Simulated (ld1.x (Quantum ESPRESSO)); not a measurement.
The numbers below are computed, except where a source is named.
**Hardness and transferability of assorted potentials**

Generated with ld1.x 7.5 (TM, RRKJ, ultrasoft, PAW), atompaw 4.2 or ONCVPSP 4.0.1. The cutoff is in Ry: for ld1.x and atompaw files where the sum of valence levels is converged to 10 mRy in a Bessel basis, for ONCV files where the hardest occupied wave has 1 mHa per electron of residual kinetic energy. The error is the largest all-electron minus pseudo excitation energy over each file’s own four to seven test configurations (ionisations up to +4, promotions, holes and added fractions of an electron), all of which were solved. The labels leave out finer settings (local radius, basis sizes, second energies), which also bear on the numbers. Spin-polarised tests are not counted. The rows are a selection from randomly drawn settings: files with unsolved tests, undetermined cutoffs or missed reference levels are left out.

A true bound ghost makes a file unfit for plane-wave use even where its test errors are small: the radial tests pick states by their node count and pass the ghost by.

```csv
element,potential,cutoff (Ry),largest error (meV),bound ghosts
Be,"TM, LDA (PZ), scalar-relativistic, rc 1.75/3.95 (sp), local smoothed, core correction yes, reference 2s2 2p0",10,-128,none
Mn,"TM, PBE, scalar-relativistic, rc 0.80/1.20/1.15 (spd), local d, core correction yes, reference 3s2 3p6 3d4 4s0 4p0",180,+251,none
Co,"TM semilocal, LDA (PZ), scalar-relativistic, rc 2.30/1.10/1.10 (spd), local p, core correction yes, reference 3p6 3d7 4s1.75 4p0",180,+49,none
Nb,"RRKJ, PBE, scalar-relativistic, rc 2.15/3.90/2.25 (spd), local s, core correction yes, reference 4d4 5s0.5 5p0.5",30,-555,none
Hf,"TM, PBE, fully relativistic, rc 3.34/3.65/2.75 (spd), local p, core correction no, reference 5d2 6s2 6p0",18,+196,none
At,"ultrasoft, LDA (PZ), scalar-relativistic, rc 1.80/2.15/1.40 (spd), local smoothed, core correction no, reference 5d10 6s1.5 6p5.5",80,-28,s
```

Q: Fill in the row for F: ultrasoft, PBE, non-relativistic, rc 0.75/1.30/0.95 (spd), local smoothed, core correction yes, reference 2s2 2p4.5.

A: cutoff 50 Ry, largest error -53 meV, bound ghosts: none.

Time and hardware: 7 timed runs behind this took 0.78 to 3 s of wall time each (median 2 s), on one thread (processor not recorded).
